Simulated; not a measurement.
The numbers below are computed, except where a source is named.
All-electron atom: Tl in [Hg] 6p0.75 5f0.25 (fractional occupations, a model configuration).

Level of theory: scalar-relativistic Kohn-Sham, LDA (Slater exchange, Perdew-Wang correlation), spin-polarised, spherical densities, finite nucleus; open shells are filled with parallel spins first (spin-orbit coupling, left out, can overturn this in heavy ions); Fermi nuclear charge, rms radius 5.4759 fm (a radial shooting solver on a logarithmic mesh with Libxc functionals).

Energy parts (eV):
part                       energy
total                  -550478.59
kinetic                 619449.48
electron-nucleus      -1372599.35
Hartree                 212665.81
exchange-correlation     -9994.53

Orbitals (lengths in bohr, moments of r in powers of bohr; <r^-3> diverges for s and p1/2):
orbital  occ.  eigenvalue (eV)      <r^-3>
1s up       1        -85514.53           -
1s down     1        -85514.52           -
2s up       1        -15229.71           -
2s down     1        -15229.71           -
2p up       3        -13110.00       28120
2p down     3        -13109.99       28120
3s up       1        -3636.046           -
3s down     1        -3636.043           -
3p up       3        -3025.639        6490
3p down     3        -3025.636        6490
3d up       5        -2390.581       795.0
3d down     5        -2390.578       795.0
4s up       1        -811.8613           -
4s down     1        -811.8567           -
4p up       3        -611.6083        1587
4p down     3        -611.6032        1587
4d up       5        -376.3785       171.2
4d down     5        -376.3728       171.2
4f up       7        -115.8810       34.18
4f down     7        -115.8747       34.18
5s up       1        -132.6621           -
5s down     1        -132.6513           -
5p up       3         -77.7371       288.3
5p down     3         -77.7236       288.3
5d up       5         -17.1229       18.29
5d down     5         -17.0512       18.39
5f up    0.25          -0.1872  0.00002406
5f down     0          -0.1703  0.00002372
6s up       1         -11.3466           -
6s down     1         -11.0220           -
6p up    0.75          -3.9106       16.12
6p down     0          -3.5007       16.18

The highest occupied level is 5f up at -0.187 eV. The configuration is held as typed, so some empty levels lie below it. The spin density at the nucleus is -4.114 e/bohr^3 (1s -0.103, 2s 0.037, 3s 0.022, 4s -0.014, 5s 0.049, 6s -4.104). Spin moment in Bohr magnetons: 1.

Run time: the run behind this took 0.44 s of wall time on one thread (processor not recorded).
